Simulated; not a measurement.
The vanadium ion V9+, configuration [Ne] 3s2 3p2 (the NIST ground configuration). All-electron calculation, scalar-relativistic Kohn-Sham, BLYP, spin-unpolarised, spherical densities, finite nucleus; Fermi nuclear charge, rms radius 3.6002 fm. Program: a radial shooting solver on a logarithmic mesh with Libxc functionals.

Normalised radial functions P(r) = r R(r), r in bohr:

r,2p,3s,3p
0.006798,0.0172,0.1659,0.0076
0.008505,0.0262,0.1985,0.0115
0.01073,0.0402,0.2362,0.0177
0.01342,0.0606,0.2754,0.0266
0.01679,0.0907,0.3151,0.0399
0.02117,0.1366,0.3528,0.0599
0.02649,0.2004,0.3803,0.0879
0.0334,0.2938,0.3908,0.1286
0.04179,0.4177,0.3731,0.1823
0.05228,0.5811,0.3164,0.2525
0.06593,0.7952,0.2058,0.3429
0.08249,1.0412,0.0439,0.4434
0.1032,1.3095,-0.1645,0.5461
0.1301,1.5774,-0.4007,0.6329
0.1628,1.7773,-0.5967,0.6657
0.2053,1.8637,-0.6909,0.6054
0.2569,1.7849,-0.6041,0.4207
0.3214,1.5379,-0.3051,0.1000
0.4053,1.1514,0.1913,-0.3400
0.5071,0.7425,0.7235,-0.7783
0.6395,0.3854,1.1347,-1.1102
0.8,0.1609,1.2395,-1.1954
1.001,0.0500,1.0328,-1.0199
1.262,0.0101,0.6418,-0.6692
1.579,0.0013,0.2983,-0.3368
1.976,0.0001,0.0977,-0.1228
2.491,0.0000,0.0193,-0.0279

2p: eigenvalue -710.88 eV, 0 radial nodes, <r> = 0.272 bohr, 90 % of the charge inside 0.446 bohr. 3s: eigenvalue -242.77 eV, 2 radial nodes at r = 0.0868, 0.373 bohr, <r> = 0.840 bohr, 90 % of the charge inside 1.23 bohr. 3p: eigenvalue -214.66 eV, 1 radial node at r = 0.340 bohr, <r> = 0.850 bohr, 90 % of the charge inside 1.27 bohr.

The run behind this needed 0.05 s of wall time on one thread (processor not recorded).
